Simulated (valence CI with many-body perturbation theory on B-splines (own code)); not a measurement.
# From CI to CI+MBPT in No LXXXIX

Computed by valence CI with perturbative core correlation (CI+MBPT): four valence electrons over a frozen Dirac-Fock core [Ne], a basis of 11 s, 11 p, 9 d, 7 f, 5 g, 2 h, 1 i functions for each j, with the one-electron correlation potential Σ1, the two-electron term Σ2, the three-electron term Σ3, Breit, model QED; selected CI, second order for the rest (own B-spline code, finite nucleus).

The last digits are not significant, and no measured levels were compared; by estimate large intervals hold to a few tenths of a per cent, small ones and those within an open d or f shell to about a per cent.

Each rung adds one term. CI alone is the Dirac-Coulomb CI over the frozen core; QED comes last and gives the full result, which names the levels. Energies are above (3s^2 3p1/2^2) J=0 on the same rung, in × 10³ cm⁻¹.

Levels are named by their leading jj configuration (3d3/2^4 stands for four electrons in 3d with j = 3/2), which in mixed levels can hold well under half, so a name can repeat and another be missing. Letters in brackets count levels of one name in rising energy.

```
                     Level  CI alone   + Σ1   + Σ2   + Σ3  + Breit   Full
    (3s^2 3p1/2 3p3/2) J=1     14431  14436  14438  14438    14274  14276
    (3s^2 3p1/2 3p3/2) J=2     14543  14547  14550  14550    14374  14375
    (3s 3p1/2^2 3p3/2) J=2     16807  16808  16810  16811    16749  16640
    (3s 3p1/2^2 3p3/2) J=1     17068  17069  17069  17069    16982  16897
    (3s^2 3p1/2 3d3/2) J=2     17159  17160  17161  17160    16980  16946
    (3s^2 3p1/2 3d3/2) J=1     17798  17800  17793  17791    17659  17601
    (3s 3p1/2^2 3d3/2) J=1     19571  19569  19568  19567    19517  19372
    (3s 3p1/2^2 3d3/2) J=2     19678  19676  19675  19674    19614  19469
    (3s^2 3p1/2 3d5/2) J=2     20314  20318  20316  20315    20090  20065
    (3s^2 3p1/2 3d5/2) J=3     20365  20369  20368  20366    20122  20097
    (3s 3p1/2^2 3d5/2) J=3     22700  22701  22698  22696    22575  22436
    (3s 3p1/2^2 3d5/2) J=2     22874  22874  22871  22869    22756  22618
        (3s^2 3p3/2^2) J=2     29072  29080  29086  29086    28758  28761
        (3s^2 3p3/2^2) J=0     29305  29313  29318  29318    29004  29007
(3s 3p1/2 3p3/2^2) J=2 [a]     31078  31083  31090  31090    30868  30763
    (3s 3p1/2 3p3/2^2) J=3     31347  31352  31356  31357    31113  31007
    (3s 3p1/2 3p3/2^2) J=0     31400  31406  31411  31412    31184  31094
(3s 3p1/2 3p3/2^2) J=2 [b]     31578  31583  31586  31586    31315  31239
(3s 3p1/2 3p3/2^2) J=1 [a]     31611  31616  31619  31619    31364  31282
```

(1) How does the ionisation energy move along the ladder, and which term matters most?

## Answers

(1) CI alone 14991, + Σ1 14993, + Σ2 14993, + Σ3 14993, + Breit 14957, + QED 14953 eV. The largest step is Breit, -36 eV. NIST lists 15000 ± 300 eV (theoretical).

The run behind this took 3.2 min (wall time) on one thread of Intel Xeon Platinum 8488C (Sapphire Rapids). The host was shared with other jobs, which can slow a run.
